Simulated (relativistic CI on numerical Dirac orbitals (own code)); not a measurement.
Radial parameters of At I

Computed by Dirac-Coulomb-Breit CI, KLI orbitals optimised for each configuration, a model potential for QED, valence Slater integrals scaled by 0.85, P86 correlation energy added to each configuration (own radial code, finite nucleus).

Slater integrals F^k, G^k are unscaled and averaged over j, outside the closed core [Xe] 4f14 5d10; ζ comes from projecting the Hamiltonian with its Breit term on Σ l·s of the shell.

- 6s²6p⁵: ζ(6p) = 16215 cm⁻¹; <r>(6p) = 2.644, <r^2>(6p) = 8.067 (bohr units).
- 6s²6p⁴6d: F^2(6p,6p) = 42163, ζ(6p) = 18090, F^2(6p,6d) = 7501.1, G^1(6p,6d) = 5471.4, G^3(6p,6d) = 3299.5, ζ(6d) = -64.463 cm⁻¹; <r>(6p) = 2.519, <r^2>(6p) = 7.255, <r>(6d) = 8.644, <r^2>(6d) = 89.82 (bohr units).
- 6s²6p⁴7s: F^2(6p,6p) = 41826, ζ(6p) = 17936, G^1(6p,7s) = 3812.6 cm⁻¹; <r>(6p) = 2.534, <r^2>(6p) = 7.362, <r>(7s) = 6.287, <r^2>(7s) = 44.98 (bohr units).

In this model ζ of a weakly bound d, f or g electron outside closed shells comes out too small, for d by up to a factor of two or three and at times with the wrong sign; that of an outer p electron is too small as well.

Correlation outside the listed configurations is missing or only estimated: errors of thousands of cm⁻¹ between configurations and terms are usual at this charge. Rates and lifetimes follow the computed energies and can be off by large factors. The fine structure of a lone outer electron comes out too small, for d and f at times inverted, and misplaced configurations move strength between like terms.

Averages of the first 10 configurations, taken without configuration mixing, which lowers the lowest level and can move excited configurations by several eV; other configurations of the list can lie among them:

```
Configuration  Parity  States  Average energy above the lowest level (eV)
       6s²6p⁵     odd       6                                         1.2
     6s²6p⁴6d    even     150                                        10.1
     6s²6p⁴7s    even      30                                         8.3
     6s²6p⁴8s    even      30                                        10.4
     6s²6p⁴7p     odd      90                                         9.6
        6s6p⁶    even       2                                        15.8
     6s²6p⁴8p     odd      90                                        10.8
     6s²6p⁴7d    even     150                                        10.9
     6s²6p⁴5f     odd     210                                        11.0
     6s²6p⁴8d    even     150                                        11.3
```

Run time: the run behind this took 3.8 s of wall time on one thread of Arm Neoverse V2. The host was shared with other jobs, which can slow a run.
